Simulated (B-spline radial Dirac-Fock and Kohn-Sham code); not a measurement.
Calculated with a radial atomic solver, using the independent-particle Dirac-Slater model, thresholds from Dirac-Fock. Kinetic energies are from the vacuum level. Open shells are spread statistically over j, without multiplet splitting. Without correlation, outer binding energies are uncertain by a few eV, most for open f shells.

Question: A free atom or ion in its tabulated ground configuration is ionised with 9510 eV photons and gives these photoelectron lines. Identify it and assign the lines.

```csv
kinetic energy (eV),relative cross section
2169.1,23.9
2598.9,36.4
3968.8,81.7
4629.7,79.0
4889.9,100.0
7426.0,8.3
7625.5,11.1
8000.7,22.0
8313.7,17.0
8380.3,21.5
8794.0,4.3
8811.9,5.1
8930.2,2.4
9014.7,3.0
9111.5,5.7
9238.6,3.8
9253.5,4.7
9340.4,0.59
9371.4,0.67
9392.4,0.35
9392.6,1.2
9394.9,0.42
```

Answer: Fm⁷⁺, [Rn] 5f7. Binding energies are hν less the kinetic energy: 3s 7340.9 eV, 3p1/2 6911.1 eV, 3p3/2 5541.2 eV, 3d3/2 4880.3 eV, 3d5/2 4620.1 eV, 4s 2084.0 eV, 4p1/2 1884.5 eV, 4p3/2 1509.3 eV, 4d3/2 1196.3 eV, 4d5/2 1129.7 eV, 4f5/2 716.0 eV, 4f7/2 698.1 eV, 5s 579.8 eV, 5p1/2 495.3 eV, 5p3/2 398.5 eV, 5d3/2 271.4 eV, 5d5/2 256.5 eV, 6s 169.6 eV, 6p1/2 138.6 eV, 5f5/2 117.6 eV, 6p3/2 117.4 eV, 5f7/2 115.1 eV.

Run: 8.9 s of CPU time on 1 thread of Neoverse-N1 (shared host), peak memory 0.40 GiB.
